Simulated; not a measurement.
A set of 12 reactions (redistribution), with CCSD(T)/CBS values in kJ/mol:

| reaction | ΔE |
| --- | --- |
| `[F][MgH]` + `CNBF` → `[CH3][Mg][F]` + `NBF` | -68.4 |
| `O[SiH2][SiH2]O` + `O=CC[SiH3]` → `O[SiH2][SiH3]` + `O=CC[SiH2]O` | -24.9 |
| `[SiH3]B(Cl)[SeH]` + `OC(F)[SiH2]Br` → `OC(F)B([SiH3])Cl` + `[SeH][SiH2]Br` | 5.9 |
| `[NH]=[W](=[NH])([F])[Cl]` + `[OH][GeH]([Cl])[CH2]Cl` → `[NH]=[W](=[NH])([Cl])[Cl]` + `[OH][GeH]([F])[CH2]Cl` | -3.4 |
| `C=C=N[SiH](F)F` + `BNB` → `BN[SiH](F)F` + `BN=C=C` | -9.1 |
| `[CH3][GeH2][C]#CF` + `[AlH2][O]C=S` → `[CH3][GeH2][O]C=S` + `FC#[C][AlH2]` | 52.3 |
| `[NH2][Ga]([OH])[OH]` + `FB[SeH]` → `[OH][Ga]([OH])[SeH]` + `NBF` | -126.3 |
| `[Cl][In]([Cl])[I]` + `[CH3][Sn]([F])([F])[C]#N` → `N#[C][In]([Cl])[Cl]` + `[CH3][Sn]([F])([F])[I]` | 17.1 |
| `C#C[SiH2][GeH3]` + `[SiH3][GeH2][GeH2][SiH2][GeH3]` → `[SiH3][GeH2][GeH2][SiH2][SiH2][GeH3]` + `C#[C][GeH3]` | 24.1 |
| `CO[SiH2][SiH2]N` + `O[C](F)(F)[AlH2]` → `CO[SiH2][AlH2]` + `N[SiH2]C(O)(F)F` | -13.8 |
| `C[SiH](O)[SiH](O)O` + `OC[SiH2]O` → `C[SiH](O)[SiH2]O` + `O[SiH2]C(O)O` | 158.0 |
| `O[Si](F)([SiH3])S` + `[SiH3][CH2][GaH2]` → `O[SiH](F)[SiH3]` + `[SiH3][CH2][GaH][SH]` | -38.5 |

Calculated with an electronic-structure code (gas phase, PBE0-D4/def2-TZVP geometries, no zero-point term in ΔE). CBS: MP2 limit from def2 TZ/QZ plus the TZ coupled-cluster correction, frozen cores. This one scheme is used for every species. DFT in def2-TZVPP. B3LYP here is the variant with VWN-RPA as its local correlation; programs differ in this. Elements past krypton have def2 core potentials. For Br, Ga, Ge, I, In, Mg, Se, Sn, W outer-core shells are correlated without core-valence functions, which leaves a few kJ/mol of doubt a bond. Scalar relativity is left out up to krypton. Each species was taken in one conformer, which may not be the lowest.

(1) Give the mean, mean absolute and largest difference (level minus CCSD(T)/CBS, kJ/mol) for: PBE-D4, r2SCAN-D4, PBE0-D4, B3LYP-D4, ωB97X-V, ωB97M-V, PBE0, B3LYP, MP2/def2-TZVPP, SCS-MP2/def2-TZVPP, CCSD(T)/def2-TZVPP, MP2/def2-QZVPP, SCS-MP2/def2-QZVPP, HF/CBS(def2). (Best estimate.)

The largest T1 diagnostic in the set is 0.020, for `[NH]=[W](=[NH])([F])[Cl]` (customary mark 0.02).

CCSD(T)/CBS is a level of theory with its own doubt, and the functionals carry their triple-zeta basis error, so these figures describe this set and don't rank the functionals.

Results:

(1) The program gave:
```
             level  mean  mean absolute  largest
            PBE-D4  -1.7            6.9    -15.0
         r2SCAN-D4  -1.1            5.2     10.7
           PBE0-D4  -1.0            5.0    -10.1
          B3LYP-D4  -0.3            4.8    -11.7
           ωB97X-V   0.9            4.6     11.7
           ωB97M-V   0.7            4.1     10.5
              PBE0  -0.8            5.0     -9.8
             B3LYP  -0.2            4.8     12.5
    MP2/def2-TZVPP  -0.5            2.9    -13.3
SCS-MP2/def2-TZVPP   0.2            2.4     -9.0
CCSD(T)/def2-TZVPP  -0.3            1.7      4.4
    MP2/def2-QZVPP  -0.3            3.0    -14.0
SCS-MP2/def2-QZVPP   0.5            2.2     -9.8
      HF/CBS(def2)   1.8            8.1     18.1
```

Wall times of runs on species here (3 to 20 atoms): PBE-D4/def2-TZVPP single point (47 runs), 0.45 to 8.1 s each on 2 to 6 threads, plus one NVIDIA H100 GPU for 3 of the runs; B3LYP-D4/def2-TZVPP single point (47 runs), 0.55 to 14 s each on 2 to 6 threads, plus one NVIDIA H100 GPU for 3 of the runs; B97M-V/def2-TZVPP single point (33 runs), 1.1 to 28 s each on 2 to 6 threads, plus one NVIDIA H100 GPU for 2 of the runs; MP2/def2-QZVPP single point (43 runs), 3.2 to 41 s each on 2 to 6 threads, plus one NVIDIA H100 GPU for 5 of the runs; CCSD(T)/def2-QZVPP single point (4 runs), 6.5 s to 2.8 min each on 2 to 4 threads, plus one NVIDIA H100 GPU for one of the runs; CCSD(T)/def2-TZVPP single point (47 runs), 1 s to 9.1 min each on 2 to 6 threads, plus one NVIDIA H100 GPU for 7 of the runs. They ran on various AMD EPYC, Arm Neoverse and Intel Xeon processors (where recorded). Some hosts and some GPUs were shared, and the program was a development build.
